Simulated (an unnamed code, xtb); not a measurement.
One species relaxed at several levels (xtb for GFN2-xTB, else the unnamed code in def2-TZVP with def2 ECPs; the unnamed code runs unrestricted): [InF3]+ (intended: bonds In1–F2, In1–F3, In1–F4), every atom displaced at random, sigma 0.30 A. The coordinates below are the GFN2-xTB start; PBE and PBE0 share a different random start with the same sigma.

```xyz
4

In    -0.1787    -0.0364    -0.2283
F      0.6150    -1.7091     0.9349
F     -1.7434     0.1365     0.1872
F      1.3072     1.6090    -0.8938
```
Charge +1, spin multiplicity 2.

Bonds are judged by distance (1.2 times the sum of covalent radii, 1.32 for bridging hydrogen, 1.5 where pieces are held stiffly; atoms across a flat four-ring of two O, N, S or halogen bridges, and doubly bridged s-block atoms, are not joined).

The multiplicity alone is fixed; the levels may sit in different spatial states.

```json
[
 {"level": "GFN2-xTB", "first stationary point": "minimum", "lowering from it (kcal/mol)": "0.0", "final structure": "same bonds", "point group": "C2v", "F–In bonds (Å)": "2.012 to 2.155", "lowest mode (cm⁻¹)": "77", "rough cost (core-s, shared machine)": "-"},
 {"level": "PBE", "first stationary point": "minimum", "lowering from it (kcal/mol)": "0.0", "final structure": "same bonds", "point group": "C2v", "F–In bonds (Å)": "1.877 to 2.026", "lowest mode (cm⁻¹)": "78", "rough cost (core-s, shared machine)": "100"},
 {"level": "PBE0", "first stationary point": "minimum", "lowering from it (kcal/mol)": "0.0", "final structure": "same bonds", "point group": "C2v", "F–In bonds (Å)": "1.853 to 1.997", "lowest mode (cm⁻¹)": "56", "rough cost (core-s, shared machine)": "200"}
]
```

Spin–orbit coupling is left out, which matters for heavy atoms.
GFN2-xTB: Another start of this set ends 3.25 kcal/mol lower at this level (FIn + F2, closest contact In···F 2.89 Å; C2v).
GFN2-xTB: This xTB method has no spin polarisation; the multiplicity only sets the occupations.
PBE: At the end point <S²> = 0.75.
PBE0: At the end point <S²> = 0.76.
